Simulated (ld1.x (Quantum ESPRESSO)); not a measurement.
## PBE ultrasoft dataset for Cl (Z = 17), scalar-relativistic all-electron reference.

```
Element                 : chlorine
Generator               : ld1.x (Quantum ESPRESSO) 7.5
Type                    : ultrasoft
Functional              : PBE
Relativity              : scalar-relativistic
Frozen core             : [Ne]
Valence charge          : 7
Reference configuration : 3s2 3p3 (charge +2)
Partial waves           : 3s (bound): rcut 0.70, rcutus 0.95 bohr; 3s channel at -2.8 Ry: rcut 0.70, rcutus 0.95 bohr; 3p (bound): rcut 0.80, rcutus 0.95 bohr; 3p channel at -2 Ry: rcut 0.80, rcutus 0.95 bohr; 3d channel at -0.05 Ry: rcut 0.60, rcutus 0.80 bohr
Local potential         : all-electron potential smoothed inside 0.65 bohr (lloc = -2)
Core correction         : a·sin(br)/r model core inside 0.60 bohr
Augmentation charge     : PSQ, inside the norm-conserving radii
```

All-electron outer shells of the reference configuration (PBE, scalar-relativistic, ld1.x):

```json
{"shell": "3s", "level (eV)": "-44.92", "outermost node (bohr)": "0.55", "outermost maximum (bohr)": "1.24"}
{"shell": "3p", "level (eV)": "-31.68", "outermost node (bohr)": "0.53", "outermost maximum (bohr)": "1.36"}
```

(1) Does the generator finish with these settings?

## Answers

(1) No. ld1.x (Quantum ESPRESSO) 7.5 stopped with "run_pseudo: Errors in PS-KS equation": the pseudo-atom solver did not find the valence states with the expected number of nodes, which is the usual sign of a ghost state. Before that it printed "Warning: n=1, l=0 expected 0 nodes, found 1".

The run behind this lasted 0.43 s of wall time on one thread (processor not recorded).
